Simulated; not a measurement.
Reactions of C₂H₇ClOSi, SMILES `CO[SiH](C)Cl`.

Program: an electronic-structure code. Geometries: PBE0-D4/def2-TZVP. ΔE: electronic, gas phase. CBS: MP2 limit from def2 TZ/QZ plus the TZ coupled-cluster correction, frozen cores. This one scheme is used for every species. Elements past krypton have def2 core potentials. For I, Li, Mg outer-core shells are correlated without core-valence functions, which leaves a few kJ/mol of doubt a bond. Each species was taken in one conformer, which may not be the lowest.

Problem. Order these by ΔE at CCSD(T)/CBS, lowest first. (An estimate is asked.)
A. `CO[SiH](C)Cl` + HI → `C[SiH](Cl)I` + CH₃OH
B. `CO[SiH](C)Cl` + `C[CH](C)[Mg][OH]` → `CO[SiH](C)O` + `C[CH](C)[Mg][Cl]`
C. `CO[SiH](C)Cl` + H₂S → `C[SiH](S)Cl` + CH₃OH
D. `CO[SiH](C)Cl` + `[Li][OH]` → `[Li][O]C` + `CO[SiH2]Cl`
E. `CO[SiH](C)Cl` + `C=C(C)C(=O)O` → `C=C(C)C(=O)OC` + `C[SiH](O)Cl`
F. `CO[SiH](C)Cl` + CH₃SH → `CO[SiH](Cl)SC` + CH₄
G. `CO[SiH](C)Cl` + HI → `CI` + `CO[SiH2]Cl`

Solution. B (-0.82 eV), F (-0.63 eV), E (-0.13 eV), A (+0.18 eV), C (+0.47 eV), G (+0.56 eV), D (+1.15 eV).

Largest T1 diagnostic: 0.014, for `C=C(C)C(=O)O`.

Wall-clock times of runs on species here: PBE0-D4/def2-TZVP vibrational analysis (16 runs), 1.7 s to 3.1 min each. They ran on 2 to 4 threads of various AMD EPYC, Arm Neoverse and Intel Xeon processors (where recorded). Some shared hosts; development build.
